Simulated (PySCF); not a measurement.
C3 (SMILES [C]=C=[C]), singlet, optimised from a GFN2-xTB starting geometry.

Input for PySCF:
```python
from pyscf import gto, scf, dft
from pyscf.geomopt import geometric_solver
from pyscf.hessian import thermo

mol = gto.M(
    atom='''
C    -1.28437576    0.09341332    0.00772869
C    -0.00051858   -0.00857482    0.00826663
C     1.28489434   -0.08483850   -0.01599533
''',
    basis='6-31g*',
    verbose=3,
)

def method(m):
    mf = dft.RKS(m)
    mf.xc = 'pbe'
    return mf

conv, mol_eq = geometric_solver.kernel(method(mol), maxsteps=100, convergence_set='GAU_TIGHT')
print('optimisation converged:', conv)
print(mol_eq.tostring(format='xyz'))
mf = method(mol_eq)
mf.kernel()
hess = mf.Hessian().kernel()
freq = thermo.harmonic_analysis(mf.mol, hess)
print('frequencies / cm-1', freq['freq_wavenumber'].round(1))
th = thermo.thermo(mf, freq['freq_au'], 298.15, 101325)
thermo.dump_thermo(mf.mol, th)
```

### Question
What does this run give for the HOMO-LUMO gap, zero-point energy?

### Answer

The HOMO-LUMO gap is 2.33 eV. The zero-point energy comes out as 5.0 kcal/mol.
